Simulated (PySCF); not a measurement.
Isomers of C6H13PS, mass 148.048 u with the commonest isotopes. The calculation used PySCF, PBE0-D3(BJ)/def2-SVP geometry optimisation, gas phase. One conformer each, none proved a minimum here; rigid rotors.

Question: Order these by dipole moment, smallest first.
A. `[CH3:1][C@@H:2]1[CH2:3][CH2:4][CH2:5][P@H:6](=[S:7])[CH2:8]1` with C1–C2–C3–C4 175°, C2–C3–C4–C5 63°, C3–C4–C5–P6 -57°, C4–C5–P6–S7 175°
B. `[CH2:1]=[CH:2][P@@:3]([CH3:4])(=[S:5])[CH:6]([CH3:7])[CH3:8]` with C1–C2–P3–C4 -126°, C2–P3–C6–C7 -64°
C. `[CH3:1][S:2][CH2:3][PH:4][CH:5]1[CH2:6][CH2:7][CH2:8]1` with C1–S2–C3–P4 70°, S2–C3–P4–C5 73°, C3–P4–C5–C6 58°, P4–C5–C6–C7 141°, C5–C6–C7–C8 -18°, C6–C7–C8–C5 18°, P4–C5–C8–C7 -145°
D. `[CH3:1][C@@H:2]1[CH2:3][CH2:4][CH2:5][CH2:6][P@H:7]1=[S:8]` with C1–C2–C3–C4 177°, C2–C3–C4–C5 63°, C3–C4–C5–C6 -61°, C4–C5–C6–P7 56°
E. `[CH2:1]=[C:2]([CH3:3])[P:4]([CH3:5])[CH2:6][S:7][CH3:8]` with C1–C2–P4–C5 118°, C2–P4–C6–S7 176°, P4–C6–S7–C8 -171°

Answer: C (0.66 D), E (2.19 D), B (4.35 D), D (4.90 D), A (5.08 D).

Question: Order these by rotational constant A, largest first.
A. `[CH3:1][C@@H:2]1[CH2:3][CH2:4][CH2:5][P@H:6](=[S:7])[CH2:8]1` with C1–C2–C3–C4 175°, C2–C3–C4–C5 63°, C3–C4–C5–P6 -57°, C4–C5–P6–S7 175°
B. `[CH2:1]=[CH:2][P@H:3](=[S:4])[C:5]([CH3:6])([CH3:7])[CH3:8]` with C1–C2–P3–S4 6°
C. `[CH2:1]=[CH:2][P@@:3]([CH3:4])(=[S:5])[CH:6]([CH3:7])[CH3:8]` with C1–C2–P3–C4 -126°, C2–P3–C6–C7 -64°
D. `[CH3:1][C@@H:2]1[CH2:3][CH2:4][CH2:5][CH2:6][P@H:7]1=[S:8]` with C1–C2–C3–C4 177°, C2–C3–C4–C5 63°, C3–C4–C5–C6 -61°, C4–C5–C6–P7 56°
E. `[CH2:1]=[C:2]([CH3:3])[P:4]([CH3:5])[CH2:6][S:7][CH3:8]` with C1–C2–P4–C5 118°, C2–P4–C6–S7 176°, P4–C6–S7–C8 -171°

Answer: E (2938 MHz), A (2509 MHz), D (2085 MHz), B (1784 MHz), C (1605 MHz).

Question: Order these by out-of-plane moment Σ m c² = (Ia + Ib − Ic)/2, smallest first.
A. `[CH2:1]=[CH:2][P@@:3]([CH3:4])(=[S:5])[CH:6]([CH3:7])[CH3:8]` with C1–C2–P3–C4 -126°, C2–P3–C6–C7 -64°
B. `[CH3:1][C@@H:2]1[CH2:3][CH2:4][CH2:5][P@H:6](=[S:7])[CH2:8]1` with C1–C2–C3–C4 175°, C2–C3–C4–C5 63°, C3–C4–C5–P6 -57°, C4–C5–P6–S7 175°
C. `[CH3:1][S:2][CH2:3][PH:4][CH:5]1[CH2:6][CH2:7][CH2:8]1` with C1–S2–C3–P4 70°, S2–C3–P4–C5 73°, C3–P4–C5–C6 58°, P4–C5–C6–C7 141°, C5–C6–C7–C8 -18°, C6–C7–C8–C5 18°, P4–C5–C8–C7 -145°
D. `[CH2:1]=[CH:2][P@H:3](=[S:4])[C:5]([CH3:6])([CH3:7])[CH3:8]` with C1–C2–P3–S4 6°
E. `[CH2:1]=[C:2]([CH3:3])[P:4]([CH3:5])[CH2:6][S:7][CH3:8]` with C1–C2–P4–C5 118°, C2–P4–C6–S7 176°, P4–C6–S7–C8 -171°

Answer: B (22.59 u·Å²), E (35.33 u·Å²), C (60.06 u·Å²), D (71.36 u·Å²), A (139.48 u·Å²).

```
                SMILES  point group  Ia (u·Å²)  Ib (u·Å²)  Ic (u·Å²)      κ  μa (D)  μb (D)  μc (D)
         C=C(C)P(C)CSC           C1     172.04     714.82     816.19  -0.92    0.26    1.19    1.82
  C=C[P@@](C)(=S)C(C)C           C1     314.87     430.91     466.81  -0.65    0.77    2.76    3.27
            CSCPC1CCC1           C1     171.16     717.18     768.22  -0.96    0.31    0.21    0.55
C[C@@H]1CCC[P@H](=S)C1           C1     201.44     552.47     708.72  -0.78    4.88    1.31    0.60
  C[C@@H]1CCCC[P@H]1=S           C1     242.39     435.42     632.95  -0.44    4.87    0.35    0.44
  C=C[P@H](=S)C(C)(C)C           C1     283.32     416.73     557.34  -0.30    2.30    3.54    0.51
```

Timing: 6 timed runs behind this (PBE0-D3(BJ)/def2-SVP geometry optimisation; inputs of 21 atoms) needed 50 s to 3.5 min of wall time each (median 2.5 min), on one thread of various Arm Neoverse and Intel Xeon processors. The hosts were shared with other jobs, which can slow a run.
